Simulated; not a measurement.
Consider the ligand exchange at a Ge–N bond: `C[N]([GeH3])[InH2]` + `N=C=O` → `O=C=[N][GeH3]` + `C[NH][InH2]`.

Program: an electronic-structure code. Geometries: PBE0-D4/def2-TZVP. ΔE: electronic, gas phase. CCSD(T)/CBS adds triple-zeta CCSD(T) − MP2 to the extrapolated MP2 energy (def2 sets, frozen cores). This one scheme is used for every species. DFT in def2-TZVPP. B3LYP here is the variant with VWN-RPA as its local correlation; programs differ in this. HSE06 is defined as in plane-wave codes. def2 core potentials past Kr. For Ge, In outer-core shells are correlated without core-valence functions, which leaves a few kJ/mol of doubt a bond. Scalar relativity is left out up to krypton. Each species was taken in one conformer, which may not be the lowest.

```
             level  ΔE (kJ/mol)  difference from CCSD(T)/CBS
       LDA (SPW92)        -26.6                          1.1
            PBE-D4        -28.9                         -1.2
         r2SCAN-D4        -31.9                         -4.2
            B97M-V        -32.4                         -4.7
           PBE0-D4        -33.7                         -6.0
          B3LYP-D4        -34.6                         -6.9
        r2SCANh-D4        -33.4                         -5.7
        r2SCAN0-D4        -35.6                         -7.9
          HSE06-D4        -33.6                         -5.9
          BHLYP-D4        -39.0                        -11.3
      CAM-B3LYP-D4        -38.6                        -10.9
           ωB97X-V        -36.3                         -8.6
           ωB97M-V        -34.4                         -6.7
            B2PLYP        -37.3                         -9.6
          PBE-QIDH        -35.2                         -7.5
               PBE        -34.0                         -6.3
            revPBE        -37.7                        -10.0
            r2SCAN        -33.2                         -5.5
              PBE0        -38.2                        -10.5
             B3LYP        -42.8                        -15.1
           r2SCANh        -34.8                         -7.1
           r2SCAN0        -37.2                         -9.5
             HSE06        -38.0                        -10.3
             BHLYP        -47.6                        -19.9
         CAM-B3LYP        -43.4                        -15.7
           LC-ωPBE        -41.3                        -13.6
RPA@PBE/def2-TZVPP        -27.9                         -0.2
       HF/def2-SVP        -55.5                        -27.8
      MP2/def2-SVP        -29.8                         -2.1
     CCSD/def2-SVP        -33.9                         -6.2
  CCSD(T)/def2-SVP        -30.3                         -2.6
     HF/def2-TZVPP        -57.3                        -29.6
SCS-MP2/def2-TZVPP        -33.0                         -5.3
   CCSD/def2-TZVPP        -34.3                         -6.6
     HF/def2-QZVPP        -58.0                        -30.3
    MP2/def2-QZVPP        -27.2                          0.5
SCS-MP2/def2-QZVPP        -32.4                         -4.7
      HF/CBS(def2)        -58.1                        -30.4
     MP2/CBS(def2)        -26.0                          1.7
    CCSD/CBS(def2)        -32.0                         -4.3
       CCSD(T)/CBS        -27.7                            0
```

Largest T1 diagnostic among the species: 0.018.

In def2-TZVPP, CCSD(T) changes the Hartree–Fock value by +27.3 kJ/mol (the triples alone add +4.4 kJ/mol) and MP2 changes it by +29.0 kJ/mol. From PBE to PBE0 (25 % exact exchange), in def2-TZVPP and without D4, ΔE moves by −4.2 kJ/mol. Leaving LDA and LC-ωPBE aside and taking each functional with its dispersion term where it has one, the values, not all of them listed here, spread over 10.9 kJ/mol, from BHLYP-D4 to revPBE-D4. LDA lies +7.5 kJ/mol from PBE without D4.

CCSD(T)/CBS has its own doubt, a few kJ/mol and more with outer-core shells, so smaller differences from it don't rank the levels.

Wall times of runs on species here (4 to 12 atoms): revPBE-D4/def2-TZVPP single point (4 runs), 1 to 3 s each on 2 threads, plus one NVIDIA H100 GPU for one of the runs; BHLYP-D4/def2-TZVPP single point (4 runs), 1.2 to 3.9 s each on 2 threads, plus one NVIDIA H100 GPU for one of the runs; r2SCAN-D4/def2-TZVPP single point (4 runs), 2.4 to 6 s each on 2 threads, plus one NVIDIA H100 GPU for one of the runs; B97M-V/def2-TZVPP single point (4 runs), 3.7 to 12 s each on 2 threads, plus one NVIDIA H100 GPU for one of the runs; wB97X-V/def2-TZVPP single point (4 runs), 3.2 to 9 s each on 2 threads, plus one NVIDIA H100 GPU for one of the runs; PBE0-D4/def2-TZVP vibrational analysis (4 runs), 16 s to 2.2 min each on 2 threads, plus one NVIDIA H100 GPU for one of the runs. The processor was AMD EPYC 7R13 (where recorded). Some hosts and some GPUs were shared, so the times are rough. The program was a development build.
